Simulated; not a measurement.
Polarisabilities and homonuclear dispersion coefficients (atomic units). Level of theory: scalar-relativistic Kohn-Sham, exchange-only LDA, spin-unpolarised, spherical densities, finite nucleus; Fermi nuclear charge, rms radius of each element as measured or else 0.836 A^(1/3) + 0.57 fm (a radial shooting solver on a logarithmic mesh with Libxc functionals). Response by self-consistent Sternheimer equations with the Hartree and adiabatic exchange-only LDA kernel, the relativistic mass of each level held fixed and spin-orbit coupling left out. For heavy and open-shell atoms this level of theory can miss by tens of per cent. "Uncoupled" leaves out the induced potential. Quadrupole and octupole values are given only where no p, d or f shell is open.

| species | configuration | alpha1 (bohr^3) | alpha1, uncoupled | alpha2 (bohr^5) | alpha3 (bohr^7) | C6 | C8 | recommended alpha1 |
|---|---|---|---|---|---|---|---|---|
| Br | [Ar] 3d10 4s2 4p5 | 24.05 | 36.71 | - | - | 197.8 | - | 21 +/- 1 |
| Ti | [Ar] 3d2 4s2 | 101.6 | 203.8 | - | - | 1180 | - | 87 +/- 10 |
| Cl3+ | [Ne] 3s2 3p2 | 4.361 | 7.383 | - | - | 11.92 | - | - |
| No | [Rn] 5f14 7s2 | 112.6 | 201.2 | 2345 | 58780 | 1527 | 156800 | 110 +/- 6 |
| O | [He] 2s2 2p4 | 6.580 | 7.926 | - | - | 20.49 | - | 5.3 +/- 0.2 |
| Si | [Ne] 3s2 3p2 | 52.87 | 77.52 | - | - | 452.4 | - | 37.3 +/- 0.7 |
| Ta | [Xe] 4f14 5d3 6s2 | 86.03 | 189.4 | - | - | 1091 | - | 74 +/- 20 |
| Ra+ | [Rn] 7s1 | 98.80 | 145.5 | 2530 | 39700 | 1115 | 111900 | - |

Recommended values: Schwerdtfeger and Nagle, table of static dipole polarisabilities (2023 update), measured or computed.

Beside tabulated values, note that spin-unpolarised runs miss the spin-polarisation part of the exchange energy of open shells.

Run times: 8 timed runs behind this took 0.27 to 6 s of wall time each (median 1.2 s), on one thread (processor not recorded).
